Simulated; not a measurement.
# Nudged elastic band run: Si62C, charge +2

Input:

```yaml
crystal:
  lattice:
    - [10.86, 0.0, 0.0]
    - [0.0, 10.86, 0.0]
    - [0.0, 0.0, 10.86]
  atoms:
    - { symbol: Si, position: [0.50251959, -0.00536226, 0.00208559] }
    - { symbol: Si, position: [0.6253143, 0.12651754, 0.12488434] }
    - { symbol: Si, position: [0.75418604, 0.24652244, -0.00486491] }
    - { symbol: Si, position: [0.87415599, 0.37539632, 0.12136042] }
    - { symbol: Si, position: [0.75105908, -0.00067695, 0.25067573] }
    - { symbol: Si, position: [0.87493214, 0.12761941, 0.37448423] }
    - { symbol: Si, position: [0.00573026, 0.00088654, -0.00450943] }
    - { symbol: Si, position: [0.12554293, 0.12400551, 0.12530449] }
    - { symbol: Si, position: [0.24864873, 0.24388457, -0.00447713] }
    - { symbol: Si, position: [0.37491304, 0.3718626, 0.12356486] }
    - { symbol: Si, position: [0.50190283, 0.4961488, 0.00147995] }
    - { symbol: Si, position: [0.62570678, 0.62387508, 0.12528416] }
    - { symbol: Si, position: [0.75341265, 0.74768633, 0.00145906] }
    - { symbol: Si, position: [0.8777179, 0.87466206, 0.1235467] }
    - { symbol: Si, position: [0.25119315, -0.00165998, 0.25087157] }
    - { symbol: Si, position: [0.36521481, 0.12470043, 0.38235005] }
    - { symbol: Si, position: [0.49556444, 0.24650178, 0.25378412] }
    - { symbol: Si, position: [0.62175671, 0.37542472, 0.37372417] }
    - { symbol: Si, position: [0.75054742, 0.49900543, 0.25013242] }
    - { symbol: Si, position: [0.87413061, 0.62780501, 0.37370454] }
    - { symbol: Si, position: [0.49589791, 0.00089076, 0.50534718] }
    - { symbol: Si, position: [0.62577626, 0.1240123, 0.62508771] }
    - { symbol: Si, position: [0.74842788, 0.25046916, 0.49863577] }
    - { symbol: Si, position: [0.87490667, 0.37466051, 0.62149059] }
    - { symbol: Si, position: [0.75131203, -0.00166036, 0.75079304] }
    - { symbol: Si, position: [0.88277688, 0.12471517, 0.86479459] }
    - { symbol: Si, position: [0.00303417, 0.49536821, -0.00486431] }
    - { symbol: Si, position: [0.12303825, 0.62424836, 0.1248702] }
    - { symbol: Si, position: [0.25492817, 0.74704287, 0.00207585] }
    - { symbol: Si, position: [0.37687825, 0.8726812, 0.12811956] }
    - { symbol: Si, position: [-0.00088895, 0.25045097, 0.24799284] }
    - { symbol: Si, position: [0.12194581, 0.37463522, 0.3744868] }
    - { symbol: Si, position: [0.25023505, 0.49850519, 0.25068016] }
    - { symbol: Si, position: [0.37490061, 0.62563385, 0.37730932] }
    - { symbol: Si, position: [0.50188682, 0.74767797, 0.25298377] }
    - { symbol: Si, position: [0.62392608, 0.87465978, 0.37731437] }
    - { symbol: Si, position: [0.01372187, 0.02431137, 0.5133028] }
    - { symbol: C, position: [0.09373401, 0.15582502, 0.59331327] }
    - { symbol: Si, position: [0.22524115, 0.23582769, 0.51329279] }
    - { symbol: Si, position: [0.36520236, 0.36679225, 0.62440471] }
    - { symbol: Si, position: [0.49555006, 0.49539803, 0.50262675] }
    - { symbol: Si, position: [0.62525369, 0.6242963, 0.62263331] }
    - { symbol: Si, position: [0.7541668, 0.75400357, 0.50262817] }
    - { symbol: Si, position: [0.88276672, 0.88433376, 0.62441361] }
    - { symbol: Si, position: [0.37751723, 0.11716286, 0.87699118] }
    - { symbol: Si, position: [0.49602525, 0.24391028, 0.74818894] }
    - { symbol: Si, position: [0.62399008, 0.371887, 0.87447628] }
    - { symbol: Si, position: [0.75107054, 0.49850122, 0.74979811] }
    - { symbol: Si, position: [0.87769276, 0.62558253, 0.87447263] }
    - { symbol: Si, position: [0.00307192, 0.75400592, 0.25376462] }
    - { symbol: Si, position: [0.12484249, 0.8843386, 0.38236091] }
    - { symbol: Si, position: [-0.00092384, 0.50114521, 0.49861742] }
    - { symbol: Si, position: [0.12553021, 0.62376607, 0.62507708] }
    - { symbol: Si, position: [0.24866452, 0.75364035, 0.50533548] }
    - { symbol: Si, position: [0.37714669, 0.87239178, 0.63236939] }
    - { symbol: Si, position: [0.01369593, 0.23584697, 0.72480174] }
    - { symbol: Si, position: [0.12481421, 0.36678901, 0.86477618] }
    - { symbol: Si, position: [0.25121153, 0.49826196, 0.75079435] }
    - { symbol: Si, position: [0.37690935, 0.62099928, 0.87647194] }
    - { symbol: Si, position: [0.50244849, 0.7470922, 0.75449258] }
    - { symbol: Si, position: [0.62853934, 0.87267237, 0.8764529] }
    - { symbol: Si, position: [0.00567565, 0.75354587, 0.74820276] }
    - { symbol: Si, position: [0.13252829, 0.87209866, 0.87689386] }
total_charge: 2
basis:
  ecutwfc: 420.0
kpoints:
  mp_grid: { grid: [1, 1, 1] }
hamiltonian:
  xc: pbe
  pseudopotentials: { kind: paw, paw: { folder: soft_1 } }
scf:
  occupations: { method: fermi_dirac, width: 0.05 }
  lower_state_search: "off"
neb:
  images: 5
  f_tol: 0.05
  initial_path: linear
  max_iterations: 80
  final_atoms:
    - { symbol: Si, position: [0.50022324, -0.00316075, 0.00022324] }
    - { symbol: Si, position: [0.6240325, 0.1251734, 0.1240325] }
    - { symbol: Si, position: [0.75114816, 0.24972055, -0.00250026] }
    - { symbol: Si, position: [0.87330322, 0.37669678, 0.12172813] }
    - { symbol: Si, position: [0.74980535, -0.00197975, 0.24980535] }
    - { symbol: Si, position: [0.87263361, 0.12994249, 0.37263361] }
    - { symbol: Si, position: [0.00995426, -0.00042047, -0.00756413] }
    - { symbol: Si, position: [0.12401518, 0.12598482, 0.12377657] }
    - { symbol: Si, position: [0.25042047, 0.24004574, -0.00756413] }
    - { symbol: Si, position: [0.37214557, 0.37049079, 0.12103673] }
    - { symbol: Si, position: [0.50100155, 0.49667239, 0.00100155] }
    - { symbol: Si, position: [0.62464321, 0.62535679, 0.12464321] }
    - { symbol: Si, position: [0.75332761, 0.74899845, 0.00100155] }
    - { symbol: Si, position: [0.87950921, 0.87785443, 0.12103673] }
    - { symbol: Si, position: [0.24964174, 0.00035826, 0.24939555] }
    - { symbol: Si, position: [0.36962455, 0.12342855, 0.37912632] }
    - { symbol: Si, position: [0.49749974, 0.24972055, 0.25114816] }
    - { symbol: Si, position: [0.62172813, 0.37669678, 0.37330322] }
    - { symbol: Si, position: [0.749518, 0.500482, 0.249518] }
    - { symbol: Si, position: [0.87330322, 0.62827187, 0.37330322] }
    - { symbol: Si, position: [0.49243587, -0.00042047, 0.50995426] }
    - { symbol: Si, position: [0.62377657, 0.12598482, 0.62401518] }
    - { symbol: Si, position: [0.74651298, 0.25163924, 0.49836076] }
    - { symbol: Si, position: [0.87263361, 0.37736639, 0.62005751] }
    - { symbol: Si, position: [0.74939555, 0.00035826, 0.74964174] }
    - { symbol: Si, position: [0.87912632, 0.12342855, 0.86962455] }
    - { symbol: Si, position: [0.00027945, 0.49885184, -0.00250026] }
    - { symbol: Si, position: [0.1248266, 0.6259675, 0.1240325] }
    - { symbol: Si, position: [0.25316075, 0.74977676, 0.00022324] }
    - { symbol: Si, position: [0.37605913, 0.87394087, 0.12663492] }
    - { symbol: Si, position: [-0.00163924, 0.25163924, 0.24651298] }
    - { symbol: Si, position: [0.12005751, 0.37736639, 0.37263361] }
    - { symbol: Si, position: [0.25197975, 0.50019465, 0.24980535] }
    - { symbol: Si, position: [0.37214557, 0.62896327, 0.37950921] }
    - { symbol: Si, position: [0.50100155, 0.74899845, 0.25332761] }
    - { symbol: Si, position: [0.62103673, 0.87785443, 0.37950921] }
    - { symbol: Si, position: [-0.00290109, 0.00650109, 0.49709891] }
    - { symbol: C, position: [0.28141992, -0.03141992, 0.78141992] }
    - { symbol: Si, position: [0.24349891, 0.25290109, 0.49709891] }
    - { symbol: Si, position: [0.36962455, 0.37087368, 0.62657145] }
    - { symbol: Si, position: [0.49749974, 0.49885184, 0.50027945] }
    - { symbol: Si, position: [0.6240325, 0.6259675, 0.6248266] }
    - { symbol: Si, position: [0.75114816, 0.75250026, 0.50027945] }
    - { symbol: Si, position: [0.87912632, 0.88037545, 0.62657145] }
    - { symbol: Si, position: [0.36139659, 0.10012754, 0.86139659] }
    - { symbol: Si, position: [0.49243587, 0.24004574, 0.75042047] }
    - { symbol: Si, position: [0.62103673, 0.37049079, 0.87214557] }
    - { symbol: Si, position: [0.74980535, 0.50019465, 0.75197975] }
    - { symbol: Si, position: [0.87950921, 0.62896327, 0.87214557] }
    - { symbol: Si, position: [0.00027945, 0.75250026, 0.25114816] }
    - { symbol: Si, position: [0.12657145, 0.88037545, 0.37912632] }
    - { symbol: Si, position: [-0.00163924, 0.50348702, 0.49836076] }
    - { symbol: Si, position: [0.12401518, 0.62622343, 0.62401518] }
    - { symbol: Si, position: [0.25042047, 0.75756413, 0.50995426] }
    - { symbol: Si, position: [0.36139659, 0.88860341, 0.64987246] }
    - { symbol: Si, position: [-0.00290109, 0.25290109, 0.74349891] }
    - { symbol: Si, position: [0.12657145, 0.37087368, 0.86962455] }
    - { symbol: Si, position: [0.24964174, 0.50060445, 0.74964174] }
    - { symbol: Si, position: [0.37605913, 0.62336508, 0.87605913] }
    - { symbol: Si, position: [0.50022324, 0.74977676, 0.75316075] }
    - { symbol: Si, position: [0.62663492, 0.87394087, 0.87605913] }
    - { symbol: Si, position: [0.00995426, 0.75756413, 0.75042047] }
    - { symbol: Si, position: [0.14987246, 0.88860341, 0.86139659] }
  order_check: true
```

Launched with:

```bash
$ dft run input.yaml --threads 4 --pin off --max-ram 10240MiB --backend cpu --events-out ev --progress --plain --runs-dir out
```

Output, in part (warnings, iteration lines):

```
NEB end point (image 0): max|allowed force component| = 7.373e-3 eV/Å (the criterion of neb.relax_end_points is 1.000e-2)
NEB end point (image 6): max|allowed force component| = 1.590e-2 eV/Å (the criterion of neb.relax_end_points is 1.000e-2)
NEB iter   1: max|band force component| = 1.090e0 eV/Å  barrier→ = 5.0393 eV  barrier← = 5.0388 eV  Δτ_max = 0.2000 Å  (60 SCF iters)
NEB iter   2: max|band force component| = 5.919e-1 eV/Å  barrier→ = 4.2705 eV  barrier← = 4.2701 eV  Δτ_max = 0.1085 Å  (35 SCF iters)
NEB iter   3: max|band force component| = 3.183e-1 eV/Å  barrier→ = 4.1974 eV  barrier← = 4.1970 eV  CI = image 3  Δτ_max = 0.0336 Å  (34 SCF iters)
NEB iter   4: max|band force component| = 5.945e-2 eV/Å  barrier→ = 4.1902 eV  barrier← = 4.1898 eV  CI = image 3  Δτ_max = 0.0135 Å  (32 SCF iters)
NEB iter   5: max|band force component| = 4.573e-2 eV/Å  barrier→ = 4.1888 eV  barrier← = 4.1883 eV  CI = image 3  Δτ_max = 0.0770 Å  (30 SCF iters)
NEB iter   6: max|band force component| = 3.482e-1 eV/Å  barrier→ = 4.1796 eV  barrier← = 4.1791 eV  CI = image 3  Δτ_max = 0.0386 Å  (6 SCF iters)
NEB iter   7: max|band force component| = 1.840e-1 eV/Å  barrier→ = 4.1686 eV  barrier← = 4.1681 eV  CI = image 3  Δτ_max = 0.0769 Å  (30 SCF iters)
NEB iter   8: max|band force component| = 2.093e-1 eV/Å  barrier→ = 4.1335 eV  barrier← = 4.1331 eV  CI = image 3  Δτ_max = 0.1536 Å  (30 SCF iters)
[... lines left out ...]
Error: NEB band did not converge after 80 iterations, 2 of which met `neb.f_tol` and sent the band, or an image, back on the path (`neb.climbing`): max|band force component| = 1.04e0 eV/Å (threshold 5.0e-2), which iteration 5 met ahead of a move of the climbing image (`neb.f_tol`); raise …
```

It did not converge within its limit. The band force fell under the threshold earlier too, but the program's further tests of the path sent the band on. The band didn't meet its force threshold, so its energies are provisional: the largest band force was still 1.04 eV/Å, and over the last iterations the top moved between 3.42 and 3.45 eV. Limits of this set-up: coarse k mesh, no spin, though dangling bonds at a vacancy may carry it, a typed lattice constant that wasn't relaxed here, charged cell in a uniform background, uncorrected.

Final band (atoms are numbered from 1 in the order of the input):

```json
{"image": "0", "path coordinate (Å)": "0.00", "energy (eV)": "0.00", "Si37–C38 (Å)": "1.88", "C38–Si39 (Å)": "1.88", "C38–Si56 (Å)": "1.88"}
{"image": "1", "path coordinate (Å)": "1.37", "energy (eV)": "1.60", "Si37–C38 (Å)": "1.90", "C38–Si39 (Å)": "1.90", "C38–Si56 (Å)": "2.19"}
{"image": "2", "path coordinate (Å)": "2.74", "energy (eV)": "3.42", "Si37–C38 (Å)": "2.01", "C38–Si39 (Å)": "2.12", "C38–Si56 (Å)": "3.61"}
{"image": "3", "path coordinate (Å)": "4.28", "energy (eV)": "2.71", "Si37–C38 (Å)": "2.02", "C38–Si39 (Å)": "1.89", "C38–Si56 (Å)": "3.49"}
{"image": "4", "path coordinate (Å)": "5.75", "energy (eV)": "3.07", "Si37–C38 (Å)": "1.97", "C38–Si39 (Å)": "3.15", "C38–Si56 (Å)": "3.82"}
{"image": "5", "path coordinate (Å)": "7.27", "energy (eV)": "2.74", "Si37–C38 (Å)": "3.08", "C38–Si39 (Å)": "3.43", "C38–Si56 (Å)": "3.92"}
{"image": "6", "path coordinate (Å)": "8.79", "energy (eV)": "0.00", "Si37–C38 (Å)": "4.39", "C38–Si39 (Å)": "4.39", "C38–Si56 (Å)": "4.39"}
```

Time of the run: 52 min on 4 threads of Arm Neoverse V2 (shared host), peak memory 3.8 GiB.
